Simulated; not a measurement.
Consider the formal exchange of groups at a B–Si bond: `[SiH3]BCBr` + `FC(F)F` → `BCBr` + `FC(F)(F)[SiH3]`.

Computed with an electronic-structure code on PBE0-D4/def2-TZVP structures; ΔE is electronic, products minus reactants. CBS: MP2 limit from def2 TZ/QZ plus the TZ coupled-cluster correction, frozen cores. This one scheme is used for every species. DFT in def2-TZVPP. For Br outer-core shells are correlated without core-valence functions, which leaves a few kJ/mol of doubt a bond. Scalar relativity is left out up to krypton. Each species was taken in one conformer, which may not be the lowest. Close contacts that the SMILES don't draw, and that count in the energies: Br···B 2.29 Å in `[SiH3]BCBr`; Br···B 2.32 Å in `BCBr`.

`[SiH3]BCBr`:

```xyz
10

Si    1.166    0.615    0.840
B     0.175   -0.525   -0.486
C    -1.276   -0.174   -0.929
Br   -1.654   -1.442    0.555
H     2.170    1.453    0.119
H     0.251    1.544    1.566
H     1.905   -0.190    1.851
H     0.709   -1.439   -1.043
H    -1.706   -0.609   -1.827
H    -1.740    0.766   -0.647
```

`FC(F)F`:

Z-matrix (Å, degrees):
```
C
F 1 1.331
F 1 1.331 2 108.5
F 1 1.331 2 108.5 3 -117.7
H 1 1.093 2 110.4 3 121.1
```

`BCBr`:

```xyz
7

B    -0.546    0.492   -0.449
C     0.126   -0.596    0.436
Br    1.728    0.498    0.004
H    -0.656    0.303   -1.622
H    -0.996    1.468    0.070
H     0.320   -1.590    0.045
H     0.024   -0.576    1.516
```

`FC(F)(F)[SiH3]`:

Cartesian coordinates in Å:
```
F -0.519 -0.524 1.763
C 0.308 0.077 0.888
F 1.521 -0.482 1.050
F 0.416 1.362 1.273
Si -0.324 -0.081 -0.932
H -1.656 0.561 -0.994
H 0.655 0.613 -1.800
H -0.401 -1.525 -1.248
```

```csv
species,PBE0-D4 energy (Eh)
`[SiH3]BCBr`,-2929.71676
`FC(F)F`,-338.06757
`BCBr`,-2639.13732
`FC(F)(F)[SiH3]`,-628.63547
```

**Question.** Work out ΔE.

**Answer.** ΔE = (-2639.13732) + (-628.63547) − (-2929.71676) − (-338.06757) = 0.01154 Eh = +7.2 kcal/mol. CCSD(T)/CBS gives +5.6 kcal/mol.

Largest T1 diagnostic among the species: 0.013.

From PBE to PBE0 (25 % exact exchange), in def2-TZVPP and without D4, ΔE moves by +0.9 kcal/mol. At CCSD(T), def2-SVP lies +2.0 kcal/mol from the extrapolated value and def2-TZVPP +0.9 kcal/mol. The D4 term adds +1.0 kcal/mol with B3LYP and +0.6 kcal/mol with PBE0; it sums over pairs of atoms, weighted by their polarisabilities, and B3LYP, whose exchange is more repulsive, gets the larger term.

B3LYP here is the variant with VWN-RPA as its local correlation; programs differ in this.

Wall times of runs on species here (5 to 10 atoms): PBE0-D4/def2-TZVPP single point (4 runs), 0.65 to 3.2 s each; CCSD(T)/def2-SVP single point (4 runs), 0.5 to 5 s each; PBE0-D4/def2-TZVP relaxation (4 runs), 3.8 to 24 s each; CCSD(T)/def2-TZVPP single point (4 runs), 4.3 s to 2.3 min each; PBE0-D4/def2-TZVP vibrational analysis (4 runs), 11 s to 2.1 min each. They ran on 2 to 4 threads of AMD EPYC 9R45 or Arm Neoverse V2 (where recorded). Some hosts were shared, so the times are rough. The program was a development build.
